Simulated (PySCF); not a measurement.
Isomers of C5H7BO2, mass 110.054 u with the commonest isotopes. The calculation used PySCF 2.14.0, PBE0-D3(BJ)/def2-SVP geometry optimisation, gas phase. One conformer each, none proved a minimum here; rigid rotors.

**Question.** Order these by radius of gyration √(Σ m r²/M), largest first.
A. `[OH:1][B:2]([OH:3])[C:4]1=[CH:5][CH:6]=[CH:7][CH2:8]1` with H–O1–B2–O3 179°, O1–B2–O3–H 0°
B. `[CH2:1]=[C:2]([C:3]#[C:4][CH3:5])[B:6]([OH:7])[OH:8]` with C2–B6–O7–H 180°, C2–B6–O8–H 6°
C. `[CH3:1][C:2]1=[CH:3][C:4]/1=[CH:5]/[B:6]([OH:7])[OH:8]` with C5–B6–O7–H 0°, C5–B6–O8–H 180°

**Answer.** B (2.315 Å), C (2.153 Å), A (2.064 Å).

**Question.** Order these by rotational constant A, largest first.
A. `[CH3:1][C:2]1=[CH:3][C:4]/1=[CH:5]/[B:6]([OH:7])[OH:8]` with C5–B6–O7–H 0°, C5–B6–O8–H 180°
B. `[CH2:1]=[C:2]([C:3]#[C:4][CH3:5])[B:6]([OH:7])[OH:8]` with C2–B6–O7–H 180°, C2–B6–O8–H 6°
C. `[OH:1][B:2]([OH:3])[C:4]1=[CH:5][CH:6]=[CH:7][CH2:8]1` with H–O1–B2–O3 179°, O1–B2–O3–H 0°

**Answer.** C (4678 MHz), A (4082 MHz), B (3712 MHz).

**Question.** Order these by rotational constant C, largest first.
A. `[OH:1][B:2]([OH:3])[C:4]1=[CH:5][CH:6]=[CH:7][CH2:8]1` with H–O1–B2–O3 179°, O1–B2–O3–H 0°
B. `[CH3:1][C:2]1=[CH:3][C:4]/1=[CH:5]/[B:6]([OH:7])[OH:8]` with C5–B6–O7–H 0°, C5–B6–O8–H 180°
C. `[CH2:1]=[C:2]([C:3]#[C:4][CH3:5])[B:6]([OH:7])[OH:8]` with C2–B6–O7–H 180°, C2–B6–O8–H 6°

**Answer.** A (1081 MHz), B (993.3 MHz), C (870.1 MHz).

```
          SMILES  point group  Ia (u·Å²)  Ib (u·Å²)  Ic (u·Å²)      κ  μa (D)  μb (D)  μc (D)
  C=C(C#CC)B(O)O           C1     136.13     462.41     580.84  -0.84    0.28    0.59    0.61
CC1=CC/1=C/B(O)O      near Cs     123.82     388.12     508.81  -0.80    1.97    0.03    0.04
  OB(O)C1=CC=CC1      near Cs     108.03     362.63     467.35  -0.83    0.32    0.81    0.08
```

Timing: 3 timed runs behind this (PBE0-D3(BJ)/def2-SVP geometry optimisation; inputs of 15 atoms) took 90 s to 2 min of wall time each, on one thread of Arm Neoverse N1 or Intel Xeon Platinum 8259CL. The hosts were shared, so the times are rough.
